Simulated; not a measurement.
Basis sets compared for cis-Zr(NHMe2)2Cl4 (C₄H₁₄Cl₄N₂Zr). The state is a singlet with charge 0. Geometry r2SCAN-D4/def2-SVP. The program on 6 threads of Intel Xeon on a shared host; times are rough, and most runs start from earlier orbitals.

```xyz
25

Zr   -0.2959    1.5376    0.6720
N    -1.4142   -0.6732    0.3780
C    -1.6136   -1.2514   -0.9587
C    -2.6601   -0.7696    1.1685
H    -0.7225   -1.2392    0.8795
H    -0.6630   -1.3004   -1.5092
H    -2.3002   -0.6163   -1.5344
H    -2.0310   -2.2725   -0.8936
H    -3.0333   -1.8094    1.1855
H    -2.4694   -0.4322    2.1953
H    -3.4254   -0.1187    0.7244
Cl    1.1940    3.3603    0.9775
N     1.4863    0.2833   -0.5362
C     2.0671   -0.9368    0.0429
C     2.5555    1.1696   -1.0433
H     0.9303    0.0230   -1.3571
H     1.2792   -1.6535    0.3147
H     2.6137   -0.6815    0.9608
H     2.7581   -1.4260   -0.6672
H     3.2154    0.6257   -1.7428
H     2.1058    2.0288   -1.5573
H     3.1515    1.5416   -0.1990
Cl   -2.2941    2.4712    1.5514
Cl    0.4373    0.2717    2.6216
Cl   -0.8715    1.8681   -1.6731
```

In the def2 sets Zr takes a core potential; there is no spin–orbit coupling.

Binding counts from free atoms (Zr triplet, N quartet, C triplet, H doublet, Cl doublet) in the same basis, without a counterpoise term.

```
           level  functions  energy (Eh)  HOMO (eV)  LUMO (eV)  binding per atom (eV)  wall time
 PBE-D4/def2-SVP        257   -2156.7117      -6.82      -2.52                      –      7.5 s
PBE0-D4/def2-SVP        257   -2156.8853      -8.21      -1.79                   3.98       15 s
```

**Question.** Estimate the rows for PBE-D4/def2-TZVP, PBE0-D4/def2-TZVP.

**Answer.** 
| level | functions | energy (Eh) | HOMO (eV) | LUMO (eV) | binding per atom (eV) | wall time |
| --- | --- | --- | --- | --- | --- | --- |
| PBE-D4/def2-TZVP | 458 | -2157.6454 | -6.98 | -2.69 | – | 14 s |
| PBE0-D4/def2-TZVP | 458 | -2157.8041 | -8.33 | -1.92 | 3.93 | 40 s |
